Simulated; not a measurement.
Values are calculated unless marked as measured or tabulated.
Ru2+, configuration [Kr] 4d6. Level of theory: scalar-relativistic Kohn-Sham, PW91, spin-polarised, spherical densities, finite nucleus; open shells are filled with parallel spins first (spin-orbit coupling, left out, can overturn this in heavy ions); Fermi nuclear charge, rms radius 4.4809 fm (a radial shooting solver on a logarithmic mesh with Libxc functionals).

Unscreened Slater integrals over Kohn-Sham orbitals (eV). They are taken over the spin-up orbitals.

integral    value
F0(4d,4d)  16.301
F2(4d,4d)  8.1347
F4(4d,4d)  5.3043
F0(4d,4p)  18.493
F2(4d,4p)  9.0202
G1(4d,4p)  11.249
G3(4d,4p)  6.8547
F0(4d,4s)  19.095
G2(4d,4s)  8.1189
F0(4p,4p)  21.835
F2(4p,4p)  11.469
F0(4p,4s)  22.850
G1(4p,4s)  15.498
F0(4s,4s)  24.040

Derived for the open shells (J is the average intra-shell exchange parameter used in DFT+U). 4d: Racah B = F2/49 - 5 F4/441 = 0.1059 eV, C = 35 F4/441 = 0.4210 eV, C/B = 3.98, F4/F2 = 0.652, J = (F2 + F4)/14 = 0.9599 eV.

Run time: the run behind this needed 0.21 s of wall time on one thread (processor not recorded).
